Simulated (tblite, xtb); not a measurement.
C$_{4}$H$_{14}$Al$_{2}$O$_{2}$, singlet, at a GFN2-xTB geometry (such geometries of metal compounds can be far from the true shape). Base run: GFN1-xTB (xtb 6.7.1).

xtb was given this input:
```
$ xtb mol.xyz --gfn 1 --json

# file mol.xyz
22

Al     1.39945989     0.03024722    -0.00093552
Al    -1.39945989    -0.03024722     0.00093552
O     -0.02594587     1.20046310     0.00049791
H     -0.04655351     2.15390639    -0.00009484
C      2.32675737     0.04789795     1.76131640
H      2.99709786    -0.81021845     1.85383065
H      1.68453308     0.03902273     2.64616284
H      2.96914623     0.92740210     1.85077888
C      2.32429823     0.05262761    -1.76442556
H      3.00396762    -0.79830224    -1.85477182
H      2.95681205     0.93890324    -1.85781076
H      1.68110833     0.03372054    -2.64841273
O      0.02594587    -1.20046310    -0.00049791
H      0.04655351    -2.15390639     0.00009484
C     -2.32429823    -0.05262761     1.76442556
H     -2.95681205    -0.93890324     1.85781076
H     -3.00396762     0.79830224     1.85477182
H     -1.68110833    -0.03372054     2.64841273
C     -2.32675737    -0.04789795    -1.76131640
H     -2.96914623    -0.92740210    -1.85077888
H     -1.68453308    -0.03902273    -2.64616284
H     -2.99709786     0.81021845    -1.85383065
```

Programs used: tblite, xtb; a row that names a program was run with it.

Each row names what was changed in the base input (with any setting that the change needs).

| change | ΔE vs base (kcal/mol) | HOMO-LUMO gap (eV) | G_solv (kcal/mol) | SCF cycles |
|---|---|---|---|---|
| base | 0.000 | 5.05 | - | 9 |
| etemp = 3000 | -0.002 | 5.05 | - | 9 |
| program = tblite; method = gfn1 | 0.000 | - | - | - |
| acc = 0.0001 | 0.000 | 5.05 | - | 12 |
| alpb = acetone | (withheld) | (withheld) | (withheld) | 9 |
| program = tblite; method = gfn1; option = (--guess, eeq) | 0.000 | - | - | - |
| acc = 30 | 0.000 | 5.05 | - | 7 |
| program = tblite; method = gfn1; option = (--alpb, water) | (withheld) | - | - | - |
| acc = 1000 | 0.000 | 5.05 | - | 5 |
| alpb = cs2 | (withheld) | (withheld) | (withheld) | 8 |

Some entries are withheld; supply them.


- alpb = acetone, ΔE vs base (kcal/mol): -12.92
- alpb = acetone, HOMO-LUMO gap (eV): 5.14
- alpb = acetone, G_solv (kcal/mol): -13.29
- program = tblite; method = gfn1; option = (--alpb, water), ΔE vs base (kcal/mol): -5.98
- alpb = cs2, ΔE vs base (kcal/mol): -7.05
- alpb = cs2, HOMO-LUMO gap (eV): 5.09
- alpb = cs2, G_solv (kcal/mol): -7.14

ALPB and GBSA are two models with their own fitted parameters for each solvent, which aren't always the measured dielectric constant.
